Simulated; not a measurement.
Ne II, 9 electrons, occupied as [He] 2s2 2p5 (the NIST ground configuration). Method: non-relativistic Kohn-Sham, PBE, spin-polarised, spherical densities, point nucleus; open shells are filled with parallel spins first; computed with a radial shooting solver on a logarithmic mesh with Libxc functionals.

Unscreened Slater integrals over Kohn-Sham orbitals (cm^-1). They are taken over the spin-up orbitals.

F0(2p,2p): 232520
F2(2p,2p): 104380
F0(2p,2s): 231130
G1(2p,2s): 139500
F0(2p,1s): 335000
G1(2p,1s): 38631
F0(2s,2s): 231700
F0(2s,1s): 329500
G0(2s,1s): 24630
F0(1s,1s): 1306400

Derived for the open shells (J is the average intra-shell exchange parameter used in DFT+U). 2p: J = F2/5 = 20880 cm^-1.

Cost: the calculation behind this took 0.08 s on one thread of Arm Neoverse V2. The host was shared, so the time is rough.
